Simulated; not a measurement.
Born–Oppenheimer molecular dynamics of CH$_{7}$BClNO (12 atoms, charge 0, multiplicity 1). It starts at the highest image of a converged band. Of that band: Neighbouring images differ by up to 2.7 eV, so the band resolves the path poorly. A vibrational analysis at the climbing image gives one clearly imaginary mode, 2006i cm⁻¹: a first-order saddle point.

All numbers below come from RHF/6-31G*.

```json
{"ensemble": "NVE (velocity Verlet)", "time step": "0.5 fs", "steps asked": "200", "starting velocities drawn for": "300 K", "seed": "7021"}
```

Frames 2.5 fs apart, positions in Å, forces in eV/Å.

Velocities at 65 fs (Å/ps):

```
B 8.74 0.88 -6.34
C 1.85 11.26 6.90
H -15.81 39.93 14.90
H 7.84 31.68 16.72
H 6.06 38.87 -51.75
Cl -0.96 3.75 3.04
N -3.46 -0.11 -1.64
H -0.57 28.47 12.88
H -44.08 73.29 -60.14
O 1.52 -29.07 5.61
H 18.35 -8.05 -114.73
H -30.07 -16.95 -5.14
```

```xyz
12
Properties=species:S:1:pos:R:3:forces:R:3 time_fs=65 energy_less_start_eV=-2.366 T=2130
B -0.104 0.409 0.218 -1.54 -0.97 -0.84
C -0.158 0.602 1.764 1.08 0.05 2.35
H -1.019 0.257 2.379 0.32 0.31 -1.17
H 0.724 0.100 2.259 -0.87 0.55 -0.77
H -0.006 1.669 2.003 -0.16 -0.42 -0.12
Cl 1.454 0.349 -0.635 0.80 0.22 -0.05
N -1.206 0.174 -0.629 0.60 -0.43 -0.44
H -2.107 -0.081 -0.317 -0.43 0.17 0.64
H -1.071 -0.205 -1.554 0.20 0.51 0.42
O 0.052 -3.271 0.174 0.44 -2.71 -0.47
H 0.425 -4.192 0.051 -0.94 2.43 0.32
H 0.780 -2.748 0.453 0.51 0.30 0.13
12
Properties=species:S:1:pos:R:3:forces:R:3 time_fs=67.5 energy_less_start_eV=-2.365 T=2129
B -0.088 0.408 0.200 -2.44 -1.10 -0.06
C -0.151 0.631 1.786 0.46 1.33 0.04
H -1.045 0.365 2.381 0.42 0.12 -0.90
H 0.720 0.193 2.281 -0.24 0.04 -0.16
H 0.003 1.745 1.873 -0.26 -1.06 0.26
Cl 1.453 0.358 -0.628 1.28 0.22 -0.35
N -1.213 0.173 -0.635 0.50 -0.10 -1.29
H -2.122 -0.006 -0.269 0.03 0.14 0.14
H -1.176 -0.005 -1.668 0.22 0.41 2.33
O 0.056 -3.350 0.186 -0.69 -1.73 -0.78
H 0.447 -4.143 -0.220 -0.28 1.37 0.67
H 0.738 -2.773 0.449 0.97 0.36 0.10
12
Properties=species:S:1:pos:R:3:forces:R:3 time_fs=70 energy_less_start_eV=-2.300 T=2080
B -0.084 0.401 0.182 -2.52 -0.93 0.86
C -0.141 0.667 1.807 -0.10 1.62 -3.11
H -1.051 0.479 2.333 -0.50 -0.35 0.13
H 0.705 0.286 2.296 0.94 -0.66 0.79
H -0.002 1.764 1.759 -0.09 -0.32 0.60
Cl 1.453 0.368 -0.621 1.56 0.20 -0.57
N -1.218 0.171 -0.646 -0.52 0.51 0.78
H -2.134 0.077 -0.212 0.84 0.14 -0.50
H -1.266 0.218 -1.660 0.39 -0.21 1.02
O 0.057 -3.434 0.196 1.00 0.67 0.21
H 0.451 -4.012 -0.455 -0.04 0.43 0.34
H 0.741 -2.785 0.447 -0.94 -1.10 -0.55
12
Properties=species:S:1:pos:R:3:forces:R:3 time_fs=72.5 energy_less_start_eV=-2.113 T=1935
B -0.095 0.390 0.169 -1.60 -0.59 1.56
C -0.132 0.710 1.815 0.25 -0.13 -3.27
H -1.080 0.574 2.289 -0.28 -0.47 0.42
H 0.733 0.348 2.349 -0.22 -0.21 0.21
H -0.012 1.767 1.678 0.20 0.92 0.62
Cl 1.456 0.379 -0.615 1.44 0.15 -0.62
N -1.225 0.172 -0.653 -0.14 0.52 1.98
H -2.104 0.167 -0.181 -0.10 -0.07 -0.09
H -1.335 0.432 -1.595 0.44 -0.13 -0.81
O 0.062 -3.517 0.206 1.47 -0.67 -2.41
H 0.443 -3.849 -0.657 -1.26 0.57 2.07
H 0.702 -2.848 0.421 -0.20 0.11 0.35
12
Properties=species:S:1:pos:R:3:forces:R:3 time_fs=75 energy_less_start_eV=-1.866 T=1744
B -0.113 0.374 0.164 -0.05 -0.03 2.00
C -0.122 0.752 1.806 -0.28 -0.59 -2.07
H -1.121 0.642 2.266 0.92 -0.33 0.04
H 0.749 0.396 2.414 -1.29 0.25 -0.69
H -0.011 1.816 1.635 0.26 0.51 0.58
Cl 1.462 0.389 -0.610 1.01 0.05 -0.51
N -1.233 0.175 -0.654 -0.62 1.31 -0.39
H -2.079 0.253 -0.154 -0.77 -0.23 0.32
H -1.375 0.633 -1.557 0.82 -0.96 0.71
O 0.072 -3.602 0.206 0.84 -0.40 -3.25
H 0.367 -3.659 -0.745 -1.33 -0.60 1.94
H 0.651 -2.904 0.417 0.50 1.03 1.32
12
Properties=species:S:1:pos:R:3:forces:R:3 time_fs=77.5 energy_less_start_eV=-1.837 T=1722
B -0.133 0.359 0.171 1.19 0.59 1.95
C -0.114 0.793 1.786 -1.13 0.46 -1.85
H -1.114 0.691 2.248 0.82 -0.21 -0.01
H 0.698 0.455 2.443 -0.49 -0.05 -0.54
H 0.004 1.892 1.626 0.12 -0.68 0.47
Cl 1.469 0.400 -0.606 0.48 -0.10 -0.35
N -1.243 0.184 -0.655 -2.09 1.80 0.05
H -2.091 0.325 -0.115 0.27 -0.51 -0.37
H -1.369 0.779 -1.487 0.81 -1.34 0.65
O 0.086 -3.687 0.197 1.53 2.25 -0.43
H 0.216 -3.500 -0.729 -0.67 -0.92 -0.29
H 0.619 -2.918 0.482 -0.85 -1.30 0.71
12
Properties=species:S:1:pos:R:3:forces:R:3 time_fs=80 energy_less_start_eV=-1.862 T=1741
B -0.146 0.347 0.188 1.61 1.01 1.19
C -0.110 0.835 1.757 -1.34 0.73 -2.00
H -1.066 0.726 2.231 -0.57 -0.15 0.29
H 0.621 0.509 2.443 1.04 -0.67 0.23
H 0.027 1.933 1.644 0.02 -0.64 0.08
Cl 1.477 0.410 -0.603 -0.02 -0.23 -0.17
N -1.262 0.200 -0.655 -1.30 0.48 2.17
H -2.093 0.367 -0.094 0.18 -0.53 -0.50
H -1.316 0.854 -1.388 0.37 -0.04 -1.29
O 0.105 -3.765 0.184 0.73 2.37 -0.87
H 0.022 -3.396 -0.711 -0.23 -1.00 0.76
H 0.545 -2.997 0.590 -0.47 -1.33 0.10
12
Properties=species:S:1:pos:R:3:forces:R:3 time_fs=82.5 energy_less_start_eV=-1.825 T=1713
B -0.150 0.341 0.211 1.28 1.26 -0.12
C -0.114 0.880 1.720 -0.69 -0.89 0.17
H -1.045 0.753 2.229 -0.89 0.02 0.12
H 0.596 0.528 2.449 0.68 -0.46 -0.44
H 0.052 1.942 1.667 0.07 0.51 -0.32
Cl 1.485 0.420 -0.599 -0.42 -0.34 -0.01
N -1.286 0.218 -0.647 1.00 0.27 1.38
H -2.090 0.381 -0.099 -1.03 -0.05 0.09
H -1.241 0.918 -1.353 -0.03 -0.33 -0.85
O 0.126 -3.835 0.167 -1.07 0.84 -2.46
H -0.182 -3.353 -0.649 0.71 -1.28 1.88
H 0.447 -3.144 0.711 0.37 0.46 0.57
12
Properties=species:S:1:pos:R:3:forces:R:3 time_fs=85 energy_less_start_eV=-1.764 T=1665
B -0.148 0.342 0.233 0.52 1.44 -1.50
C -0.120 0.921 1.683 -0.58 -1.71 2.88
H -1.071 0.782 2.231 0.19 0.27 -0.56
H 0.609 0.520 2.429 -0.24 0.10 -1.20
H 0.081 1.975 1.672 0.01 0.54 -0.46
Cl 1.493 0.430 -0.596 -0.67 -0.44 0.11
N -1.306 0.238 -0.633 1.81 1.06 0.54
H -2.139 0.390 -0.105 -0.40 0.18 -0.33
H -1.169 0.958 -1.364 -0.66 -1.47 0.53
O 0.145 -3.900 0.143 -0.10 1.00 0.47
H -0.351 -3.379 -0.489 0.28 -0.28 0.29
H 0.361 -3.283 0.855 -0.18 -0.70 -0.77
12
Properties=species:S:1:pos:R:3:forces:R:3 time_fs=87.5 energy_less_start_eV=-1.702 T=1617
B -0.142 0.350 0.248 -0.31 1.57 -2.36
C -0.130 0.955 1.659 -0.37 -0.55 3.03
H -1.089 0.826 2.204 0.46 0.29 -0.51
H 0.613 0.517 2.344 -0.12 0.16 -0.49
H 0.109 2.034 1.651 -0.26 -0.64 -0.43
Cl 1.499 0.438 -0.593 -0.82 -0.50 0.17
N -1.319 0.261 -0.615 1.26 0.16 1.74
H -2.208 0.408 -0.131 0.92 0.12 -0.79
H -1.134 0.921 -1.355 -0.77 -0.63 -0.35
O 0.162 -3.962 0.120 -0.30 1.60 1.67
H -0.502 -3.428 -0.306 0.13 -0.37 -0.37
H 0.271 -3.459 0.957 0.17 -1.21 -1.32
12
Properties=species:S:1:pos:R:3:forces:R:3 time_fs=90 energy_less_start_eV=-1.646 T=1575
B -0.138 0.367 0.250 -0.90 1.76 -2.39
C -0.142 0.985 1.650 0.14 0.12 1.04
H -1.086 0.886 2.150 -0.41 0.06 0.34
H 0.614 0.521 2.234 0.60 -0.20 0.91
H 0.124 2.061 1.604 -0.25 -0.75 -0.27
Cl 1.504 0.446 -0.589 -0.90 -0.51 0.16
N -1.327 0.286 -0.591 1.89 -0.78 1.78
H -2.233 0.435 -0.197 0.23 0.16 0.05
H -1.141 0.847 -1.370 -0.39 0.13 -1.59
O 0.178 -4.018 0.102 -2.63 1.91 -0.01
H -0.636 -3.505 -0.143 1.69 -1.41 -0.53
H 0.192 -3.700 0.994 0.93 -0.50 0.53
12
Properties=species:S:1:pos:R:3:forces:R:3 time_fs=92.5 energy_less_start_eV=-1.735 T=1642
B -0.139 0.395 0.238 -0.96 1.84 -1.68
C -0.152 1.016 1.647 0.86 -1.18 0.18
H -1.103 0.950 2.114 -0.57 -0.12 0.75
H 0.643 0.516 2.171 -0.01 0.16 1.08
H 0.125 2.049 1.541 0.09 0.39 -0.08
Cl 1.507 0.453 -0.585 -0.90 -0.49 0.08
N -1.325 0.307 -0.560 2.37 0.41 -1.61
H -2.245 0.471 -0.260 -0.53 0.14 0.85
H -1.175 0.768 -1.460 -0.34 -1.17 0.43
O 0.185 -4.067 0.086 -1.81 1.02 1.72
H -0.682 -3.655 -0.015 0.65 -0.40 -1.21
H 0.166 -3.977 1.046 1.15 -0.61 -0.51
```

Of the whole run (100 fs, mean temperature of the second half 1804 K): The conserved energy stayed within 0.23 meV per atom of its start (net change 0.016 meV per atom), so the integration is sound. The kinetic energy rose, since the run started high on the potential surface and went downhill. It ends in pieces (CH5BClN + H2O), so much of that is their flight and rotation, not heat. A run of 0.1 ps of so small a system gives no equilibrium averages. The orbitals stay closed-shell, which can raise the energy where a bond breaks towards radicals; this wasn't checked here.

The run took 7.7 min on 1 thread of Arm Neoverse V1 (shared host), peak memory 0.18 GiB.
